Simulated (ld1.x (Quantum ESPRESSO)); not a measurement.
## Pseudopotential generation for Eu (Z = 63): ultrasoft, PBE, fully relativistic.

ld1.x (Quantum ESPRESSO) 7.5 input, shortened:

```
&input
   title='Eu', zed=63., rel=2, dft='PBE', iswitch=3,
   config='[Xe] 4f7 5d0.5 6s1.5 6p0', rel_dist='average'
 /
 &inputp
   pseudotype=3, tm=.true., lloc=-1, rcloc=2.06,
   nlcc=.true., rcore=1.80,
   which_augfun='PSQ', rmatch_augfun_nc=.true.
 /
6
5S  1  0   2.00   0.00  2.12  2.42  0.0
6S  2  0   1.50   0.00  2.12  2.42  0.0
5P  2  1   6.00   0.00  2.76  2.94  0.0
6P  3  1   0.00   0.00  2.76  2.94  0.0
5D  3  2   0.50   0.00  3.48  4.24  0.0
5D  3  2   0.00   0.40  3.48  4.24  0.0
 &test
   configts(1)='5s2 5p6 5d0.5 6s1.5 6p0'
 /
```

Open shells are filled in proportion to 2j + 1 (rel_dist='average').

Results:

```json
{
  "Configuration tests": "test run stopped at test 3 of 7 (negative rho)",
  "Lowest eigenvalue of the overlap operator": "-17.17 (d3/2 channel); it is negative, so in a basis up to 400 Ry S is not positive definite and the file is unfit for use",
  "Density cutoff estimated by the generator": "82 Ry"
}
```

The ghost test of this file was not conclusive. Its overlap operator is not positive definite in a basis up to 400 Ry (lowest eigenvalue p1/2 -0.53, p3/2 -0.38, d3/2 -17.17, d5/2 -10.45), so the file is unfit for use: the generalised eigenproblem breaks down once the basis is large enough, and its test numbers describe a broken file.

Generation and tests took about 2.5 s on one core of a shared server CPU.
